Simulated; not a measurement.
All-electron atom: the gold ion Au9+ in [Xe] 4f13 5d3 (not the ground configuration).

Method: scalar-relativistic Kohn-Sham, BLYP, spin-polarised, spherical densities, finite nucleus; open shells are filled with parallel spins first (spin-orbit coupling, left out, can overturn this in heavy ions); Fermi nuclear charge, rms radius 5.4371 fm; computed with a radial shooting solver on a logarithmic mesh with Libxc functionals.

Energy parts (hartree):
total: -18983.5508
kinetic: 21232.7787
electron-nucleus: -46803.0950
Hartree: 6943.7967
exchange-correlation: -357.0312

Orbitals (lengths in bohr, moments of r in powers of bohr; r(max) is where P^2 peaks):
orbital  occ.  eigenvalue (hartree)   r(max)
1s up       1             -2973.629  0.01042
1s down     1             -2973.630  0.01042
2s up       1             -529.8383  0.06018
2s down     1             -529.8232  0.06018
2p up       3             -459.0566  0.04981
2p down     3             -459.0443  0.04981
3s up       1             -129.8213   0.1697
3s down     1             -129.7871   0.1696
3p up       3             -109.2813   0.1690
3p down     3             -109.2460   0.1690
3d up       5             -87.29678   0.1376
3d down     5             -87.26413   0.1376
4s up       1             -32.93004   0.3822
4s down     1             -32.86732   0.3822
4p up       3             -26.16493   0.4020
4p down     3             -26.10501   0.4020
4d up       5             -18.03973   0.4089
4d down     5             -17.97897   0.4090
4f up       7              -9.01543   0.3717
4f down     6              -8.94886   0.3719
5s up       1              -9.56450   0.8323
5s down     1              -9.45727   0.8301
5p up       3              -7.61998   0.9206
5p down     3              -7.50106   0.9178
5d up       3              -5.26489    1.074
5d down     0              -5.14280    1.073

The highest occupied level is 5d up at -143.26 eV. The spin density at the nucleus is -24.64 e/bohr^3 (1s -0.36, 2s -4.39, 3s -9.58, 4s 8.24, 5s -18.55). Spin moment in Bohr magnetons: 4. The electron density at the nucleus is 2.303e+06 e/bohr^3 (large components only). Summed over all electrons, <r^2> = 21.50 bohr^2, which gives a Langevin (diamagnetic) susceptibility term of -17 x 10^-6 cm^3/mol.

The calculation behind this took 0.2 s on one thread (processor not recorded).
